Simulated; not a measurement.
K IV, configuration [Ne] 3s2 3p4. All-electron calculation, scalar-relativistic Kohn-Sham, exchange-only PBE, spin-unpolarised, spherical densities, finite nucleus; Fermi nuclear charge, rms radius 3.4349 fm. Program: a radial shooting solver on a logarithmic mesh with Libxc functionals.

Unscreened Slater integrals over Kohn-Sham orbitals (hartree). Empty in this configuration: 3d.

integral,value
"F0(3p,3p)",0.69471
"F2(3p,3p)",0.35175
"F0(3p,3s)",0.71996
"G1(3p,3s)",0.48051
"F0(3p,2p)",0.94204
"F2(3p,2p)",0.17848
"G0(3p,2p)",0.071598
"G2(3p,2p)",0.073144
"F0(3p,2s)",0.92738
"G1(3p,2s)",0.054917
"F0(3p,3d)",0.62729
"F2(3p,3d)",0.30330
"G1(3p,3d)",0.37975
"G3(3p,3d)",0.23027
"F0(3s,3s)",0.74839
"F0(3s,2p)",0.99272
"G1(3s,2p)",0.080322
"F0(3s,2s)",0.98094
"G0(3s,2s)",0.064254
"F0(3s,3d)",0.64731
"G2(3s,3d)",0.28892
"F0(2p,2p)",2.6171
"F2(2p,2p)",1.2204
"F0(2p,2s)",2.4489
"G1(2p,2s)",1.4376
"F0(2p,3d)",0.78803
"F2(2p,3d)",0.12694
"G1(2p,3d)",0.083310
"G3(2p,3d)",0.046981
"F0(2s,2s)",2.3382
"F0(2s,3d)",0.78641
"G2(2s,3d)",0.071814
"F0(3d,3d)",0.57601
"F2(3d,3d)",0.27597
"F4(3d,3d)",0.17372

Derived for the open shells (J is the average intra-shell exchange parameter used in DFT+U). 3p: J = F2/5 = 0.07035 hartree; in LS coupling 1D lies 6 F2/25 = 0.08442 hartree above 3P.

Cost: the run behind this needed 0.08 s of wall time on one thread (processor not recorded).
